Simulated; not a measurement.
Bi4+, 79 electrons, occupied as [Xe] 4f14 5d10 6s1 (the NIST ground configuration).

All-electron calculation, scalar-relativistic Kohn-Sham, PBEsol, spin-polarised, spherical densities, finite nucleus; open shells are filled with parallel spins first (spin-orbit coupling, left out, can overturn this in heavy ions); Fermi nuclear charge, rms radius 5.5211 fm. Program: a radial shooting solver on a logarithmic mesh with Libxc functionals.

Energy parts (eV):
total: -585458.52
kinetic: 663491.81
electron-nucleus: -1459887.65
Hartree: 221485.16
exchange-correlation: -10547.84

Orbitals (lengths in bohr, moments of r in powers of bohr; r(max) is where P^2 peaks; r(90%) holds 90 % of the orbital's charge):
orbital  occ.  eigenvalue (eV)  r(90%)    r(max)      <r>       <r^4>
1s up       1        -90628.09  0.0290  0.009666  0.01580   3.333e-07
1s down     1        -90628.05  0.0290  0.009666  0.01580   3.333e-07
2s up       1        -16319.30   0.103   0.05622  0.06651  0.00004785
2s down     1        -16319.28   0.103   0.05622  0.06651  0.00004785
2p up       3        -13973.98  0.0989   0.04691  0.06055  0.00003999
2p down     3        -13973.96  0.0989   0.04691  0.06055  0.00003999
3s up       1        -3970.589   0.252    0.1585   0.1717    0.001713
3s down     1        -3970.567   0.252    0.1585   0.1717    0.001713
3p up       3        -3300.158   0.260    0.1589   0.1738    0.001921
3p down     3        -3300.136   0.260    0.1589   0.1738    0.001921
3d up       5        -2624.772   0.244    0.1294   0.1575    0.001474
3d down     5        -2624.753   0.244    0.1294   0.1575    0.001474
4s up       1        -942.7403   0.540    0.3559   0.3772     0.03709
4s down     1        -942.7064   0.540    0.3559   0.3772     0.03708
4p up       3        -722.9333   0.583    0.3760   0.4027     0.04992
4p down     3        -722.8948   0.583    0.3760   0.4027     0.04992
4d up       5        -471.1960   0.628    0.3815   0.4226     0.06654
4d down     5        -471.1516   0.628    0.3815   0.4225     0.06653
5s up       1        -198.7579    1.18    0.7703   0.8306      0.8546
5s down     1        -198.6752    1.18    0.7704   0.8303      0.8520
4f up       7        -193.9372   0.698    0.3418   0.4409      0.1038
4f down     7        -193.8890   0.698    0.3418   0.4409      0.1038
5p up       3        -136.8710    1.36    0.8596   0.9466       1.501
5p down     3        -136.7380    1.36    0.8596   0.9453       1.487
5d up       5         -67.6759    1.80     1.031    1.209       4.503
5d down     5         -67.2657    1.79     1.028    1.201       4.375
6s up       1         -51.5039    2.76     1.780    1.945       25.17
6s down     0         -50.3085    2.76     1.772    1.944       25.26

The highest occupied level is 6s up at -51.504 eV. Summed over all electrons, <r^2> = 35.78 bohr^2, which gives a Langevin (diamagnetic) susceptibility term of -28.3 x 10^-6 cm^3/mol.

Timing: the calculation behind this took 0.27 s (wall time) on one thread (processor not recorded).
